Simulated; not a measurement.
Problem. Neutral seaborgium is in [Rn] 5f14 6d(3/2: 4, 5/2: 0) 7s2. All-electron calculation, Dirac Kohn-Sham, relativistic LDA (MacDonald-Vosko exchange, VWN5 correlation), spin-unpolarised, spherical densities, finite nucleus; Fermi nuclear charge, rms radius of each element as measured or else 0.836 A^(1/3) + 0.57 fm. Program: a radial shooting solver on a logarithmic mesh with Libxc functionals. Sub-shells are occupied by j as written (lower j first in brackets). One electron is removed from 6d3/2, 5f7/2, 7s1/2, 5f5/2 in turn, with full relaxation. Which removal costs least, and what does each cost?

Solution. 6d3/2 8.360 eV; 7s1/2 9.995 eV; 5f7/2 34.128 eV; 5f5/2 37.961 eV. The 6d3/2 electron leaves first.

Timing: 5 timed runs behind this took 0.28 to 5.5 s of wall time each (median 0.28 s), on one thread (processor not recorded).
